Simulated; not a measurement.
A set of 12 reactions (ligand exchange), with CCSD(T)/CBS values in kJ/mol:

```tsv
reaction	ΔE
`[OH][AlH][CH2][GeH3]` + `[SiH3][SiH2]S` → `[SiH3][SiH2][S][GeH3]` + `[CH3][AlH][OH]`	-55.4
`C[O][Mo](=[S])(=[S])[Cl]` + H–F → `[F][Mo](=[S])(=[S])[Cl]` + CH₃OH	11.0
`[CH3][GeH2][SiH2]N` + H₂S → `N[SiH2][GeH2][SH]` + CH₄	-67.3
`B[SiH](F)BO` + CH₃NH₂ → `CNBO` + `B[SiH2]F`	-150.4
`[SiH3]C[SiH2][GaH2]` + `OC(F)[SiH3]` → `FC([SiH3])O[SiH3]` + `C[SiH2][GaH2]`	-69.0
`B[SiH2][GeH2][SiH3]` + `BC(O)O` → `BOC(B)O` + `[SiH3][GeH2][SiH3]`	-134.1
`[SiH3]C[SiH2][GaH2]` + NH₃ → `N[SiH2]C[SiH3]` + `[GaH3]`	-21.0
`C[Si]1(C)CO1` + HCl → `C[Si]1(Cl)CO1` + CH₄	-105.4
`F[SiH](F)N[SiH3]` + H₂S → `F[SiH](F)S` + `N[SiH3]`	27.1
`C[Si](N)(N)F` + H–F → `N[Si](N)(F)F` + CH₄	-161.2
`C[SiH2]N[SiH2]O` + HCl → `O[SiH2]N[SiH2]Cl` + CH₄	-113.6
`[AlH2][CH2][SiH2]CCl` + HBr → `ClC[SiH2]Br` + `[CH3][AlH2]`	-77.7
```

Isolated molecules relaxed with PBE0-D4/def2-TZVP; ΔE leaves out vibrations. CBS: MP2 limit from def2 TZ/QZ plus the TZ coupled-cluster correction, frozen cores. This one scheme is used for every species. Functionals use def2-TZVPP. B3LYP here is the variant with VWN-RPA as its local correlation; programs differ in this. Elements past krypton have def2 core potentials. For Br, Ga, Ge, Mo outer-core shells are correlated without core-valence functions, which leaves a few kJ/mol of doubt a bond. Scalar relativity is left out up to krypton. One conformer a species, not always the lowest. Close contacts that the SMILES don't draw, and that count in the energies: O···B 1.66 Å in `BC(O)O`; B···O 1.72 Å in `BOC(B)O`.

Question: Give the mean, mean absolute and largest difference (level minus CCSD(T)/CBS, kJ/mol) for: r2SCAN-D4, PBE0-D4, B3LYP-D4, ωB97X-V, ωB97M-V, PBE0, HF/def2-TZVPP, SCS-MP2/def2-TZVPP, HF/def2-QZVPP, MP2/def2-QZVPP, SCS-MP2/def2-QZVPP, HF/CBS(def2), MP2/CBS(def2), CCSD/CBS(def2). (Estimate.)

Answer: Computed: 
```tsv
level	mean	mean absolute	largest
r2SCAN-D4	-2.5	4.7	-12.0
PBE0-D4	1.5	5.7	10.2
B3LYP-D4	-4.1	4.1	-8.1
ωB97X-V	-3.2	3.4	-13.9
ωB97M-V	-3.4	3.5	-13.4
PBE0	-0.5	4.7	-13.5
HF/def2-TZVPP	-17.0	18.1	-45.2
SCS-MP2/def2-TZVPP	-4.0	4.5	-14.6
HF/def2-QZVPP	-17.6	18.9	-47.6
MP2/def2-QZVPP	-2.3	3.8	8.9
SCS-MP2/def2-QZVPP	-4.8	5.0	-14.8
HF/CBS(def2)	-17.7	19.0	-47.9
MP2/CBS(def2)	-2.5	4.3	9.4
CCSD/CBS(def2)	-1.9	2.5	-5.8
```

The largest T1 diagnostic in the set is 0.024, for `[F][Mo](=[S])(=[S])[Cl]` (customary mark 0.02).

CCSD(T)/CBS is a level of theory with its own doubt, and the functionals carry their triple-zeta basis error, so these figures describe this set and don't rank the functionals.

Wall-clock times of runs on species here (2 to 14 atoms): PBE0-D4/def2-TZVPP single point (41 runs), 0.15 to 12 s each; r2SCAN-D4/def2-TZVPP single point (41 runs), 0.45 to 16 s each; wB97X-V/def2-TZVPP single point (41 runs), 0.4 to 27 s each; wB97M-V/def2-TZVPP single point (41 runs), 0.55 to 37 s each; PBE0-D4/def2-TZVP relaxation (41 runs), 0.6 s to 3.5 min each; CCSD(T)/def2-TZVPP single point (41 runs), 0.25 s to 16 min each. They ran on 2 to 4 threads of various AMD EPYC, Arm Neoverse and Intel Xeon processors (where recorded). Some hosts were shared with other jobs. The program was a development build.
